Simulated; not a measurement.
Trend from K4+ to Fr4+: ionisation energy by Delta-SCF between NIST ground configurations, and size. Calculated with a radial shooting solver on a logarithmic mesh with Libxc functionals: scalar-relativistic Kohn-Sham, BLYP, spin-polarised, spherical densities, point nucleus; open shells are filled with parallel spins first (spin-orbit coupling, left out, can overturn this in heavy ions).

species      configuration  IE (eV)  NIST (eV)       kind  r at 0.001 e/bohr^3 (bohr)
K4+           [Ne] 3s2 3p3   81.725       82.7  semi-emp.                        2.71
Rb4+     [Ar] 3d10 4s2 4p3   68.874       68.4     theory                        3.02
Cs4+     [Kr] 4d10 5s2 5p3   57.647         56     theory                        3.41
Fr4+              [Hg] 6p3   53.547         50     theory                        3.56

Reference values: NIST Atomic Spectra Database (exp. = measured, semi-emp. = semi-empirical, theory = theoretical value adopted there). Open shells are spherical and high-spin; term and fine-structure splittings are not resolved. Spin-orbit splitting is averaged out at the scalar-relativistic level.

Cost: 8 timed runs behind this needed 0.15 to 0.43 s of wall time each (median 0.26 s), on one thread (processor not recorded).
